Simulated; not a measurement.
Trial structure: W(O)F4 (intended: bonds W1–O2, W1–F3, W1–F4, W1–F5, W1–F6), positions of O2 and F5 exchanged.

```xyz
6

W      0.1058    -0.0602     0.0986
O      1.0579    -0.3113    -1.4918
F     -1.1295     0.6426    -1.0522
F      0.0313     1.6652     0.8173
F      1.2355    -0.7030     1.1511
F     -1.3011    -1.2333     0.4771
```
Charge 0, spin multiplicity 3.

Question: Describe the outcome of relaxing it with PBE0/def2-TZVP with def2 ECPs, unrestricted.

Answer: After 11 energy evaluations the energy has fallen by 34.5 kcal/mol and the intended bonds are there. The end point (C2v): minimum.

Final geometry:
Distances (Å): W1–O2 1.886, W1–F3 1.886, W1–F4 1.826, W1–F5 1.886, W1–F6 1.826; angles (°): O2–W1–F3 84.7, O2–W1–F4 113.4, O2–W1–F5 84.7, O2–W1–F6 113.4, F3–W1–F4 92.1, F3–W1–F5 169.4, F3–W1–F6 92.1, F4–W1–F5 92.1, F4–W1–F6 133.2, F5–W1–F6 92.1.

At the end point <S²> = 2.01. Spin–orbit coupling is left out, which matters for heavy atoms. The multiplicity was held at 3; other spin states were not compared, and one may lie lower. Bonds are judged by distance (1.2 times the sum of covalent radii, 1.32 for bridging hydrogen, 1.5 where pieces are held stiffly; atoms across a flat four-ring of two O, N, S or halogen bridges, and doubly bridged s-block atoms, are not joined).

The first relaxation and Hessian took roughly 9 core-minutes.
